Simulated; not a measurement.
A barrier at the coupled-cluster level

Start structure (Si$_{2}$H$_{7}$O$_{2}$F$_{3}$, singlet), relaxed at PBE0-D4/def2-TZVP:

```json
{"atom": "Si1", "x (Å)": "-0.7342", "y (Å)": "-0.2037", "z (Å)": "-1.1083"}
{"atom": "Si2", "x (Å)": "1.3394", "y (Å)": "-1.0011", "z (Å)": "-1.8168"}
{"atom": "F3", "x (Å)": "-1.8658", "y (Å)": "-0.5863", "z (Å)": "-2.1478"}
{"atom": "F4", "x (Å)": "-1.1250", "y (Å)": "-0.9946", "z (Å)": "0.2491"}
{"atom": "O5", "x (Å)": "-0.8379", "y (Å)": "1.3772", "z (Å)": "-0.8505"}
{"atom": "H6", "x (Å)": "-0.0156", "y (Å)": "1.3980", "z (Å)": "2.0278"}
{"atom": "F7", "x (Å)": "0.4195", "y (Å)": "2.0316", "z (Å)": "1.4410"}
{"atom": "H8", "x (Å)": "-0.3218", "y (Å)": "-0.2355", "z (Å)": "3.4028"}
{"atom": "O9", "x (Å)": "-0.7855", "y (Å)": "0.2774", "z (Å)": "2.7365"}
{"atom": "H10", "x (Å)": "2.3546", "y (Å)": "-0.6575", "z (Å)": "-0.7869"}
{"atom": "H11", "x (Å)": "1.2912", "y (Å)": "-2.4763", "z (Å)": "-1.9873"}
{"atom": "H12", "x (Å)": "1.7026", "y (Å)": "-0.3587", "z (Å)": "-3.1048"}
{"atom": "H13", "x (Å)": "-0.3493", "y (Å)": "1.7725", "z (Å)": "-0.1058"}
{"atom": "H14", "x (Å)": "-1.0721", "y (Å)": "-0.3429", "z (Å)": "2.0510"}
```

The step: Si₂H₄OF₂ ([OH][Si]([F])([F])[SiH3]) + H₂O + HF → SiHOF₃ ([OH][Si]([F])([F])[F]) + SiH₄ + H₂O; bonds formed: Si1–F7, Si2–H8, H6–O9; bonds broken: Si1–Si2, H6–F7, H8–O9. Basis: def2-TZVPP and def2-QZVPP; cores frozen in the correlated methods. Extrapolation: Hartree–Fock as exp(−7.88 √X), correlation as X^−2.97. Energies below are by CCSD(T) at an estimated basis limit (MP2 extrapolated from triple and quadruple zeta, plus CCSD(T) − MP2 in triple zeta).

Task: What are the electronic barrier and the energy of the step, from the start structure to the end structure? (An estimate is asked for; the value comes from the calculation.)

Result: The calculation gives: Barrier 42.24 kcal/mol; step energy -23.61 kcal/mol (downhill); reverse barrier, their difference, 65.86 kcal/mol. Barrier and step energy count from the start structure, the reverse barrier from the end structure.

The saddle point: One imaginary mode of 649i cm⁻¹.
| pair | start (Å) | saddle (Å) | end (Å) |
| --- | --- | --- | --- |
| Si1–F7 | 3.58 | 1.75 | 1.58 |
| Si2–H8 | 5.53 | 1.95 | 1.49 |
| H6–O9 | 1.53 | 1.00 | 0.96 |
| Si1–Si2 | 2.33 | 2.52 | 4.29 |
| H6–F7 | 0.97 | 1.63 | 3.35 |
| H8–O9 | 0.96 | 1.17 | 3.05 |

Zero-point energy (harmonic, PBE0-D4): ZPE is 52.55 kcal/mol at the start and 51.10 kcal/mol at the saddle, so the barrier goes from 42.24 to 40.80 kcal/mol.

T1 diagnostic: at most 0.013.

Labels in which every atom is bracketed show which atoms are joined, not bond orders.

For scale, one of the runs: CCSD(T)/def2-TZVPP, 337 basis functions, launched by `dft run in.yaml --threads 4 --pin off --events-out ev --progress --plain --max-ram 66560MiB --backend cuda --devices 0, --max-vram 37GiB`. The run took 17 s on 4 CPU threads of an AMD EPYC 7R13 and a share of one NVIDIA H100 (shared host), with 0.84 GiB of host memory at its peak.
